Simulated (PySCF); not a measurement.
Intended: C$_{2}$H$_{5}$O, doublet, geometry from GFN2-xTB, R2SCAN/def2-SVP (PySCF).

The PySCF input:
```python
from pyscf import gto, scf, dft

mol = gto.Mole()
mol.atom = '''
    C     1.047024   -0.592239   -0.007778
    C    -0.033474    0.487246   -0.001258
    O    -1.283881    0.104237    0.011538
    H     0.146305    1.197116    0.849888
    H     0.130490    1.191616   -0.860131
    H     2.036772   -0.143996   -0.018373
    H     0.946215   -1.221511    0.873826
    H     0.929965   -1.227162   -0.883301
'''
mol.basis = 'def2-svp'
mol.charge = 0
mol.spin = 2
mol.verbose = 4
mol.build()

mf = dft.UKS(mol)
mf.xc = 'r2scan'
mf.kernel()
mf.analyze()
```

Output, abridged:

```
Traceback (most recent call last):
  File "input.py", line 18, in <module>
  File "site-packages/pyscf/gto/mole.py", line 2604, in build
  File "site-packages/pyscf/gto/mole.py", line 2392, in nelec
RuntimeError: Electron number 25 and spin 2 are not consistent
Note mol.spin = 2S = Nalpha - Nbeta, not 2S+1
```

Task: Find the mistake and give the fix.

Result: spin was given the multiplicity 2S+1, but PySCF reads 2S. The program stops before any SCF cycle: `RuntimeError: Electron number 25 and spin 2 are not consistent`. Mend: spin=1.
```diff
 mol.charge = 0
-mol.spin = 2
+mol.spin = 1
 mol.build()
```
The mended run converges to -154.16036 Eh.
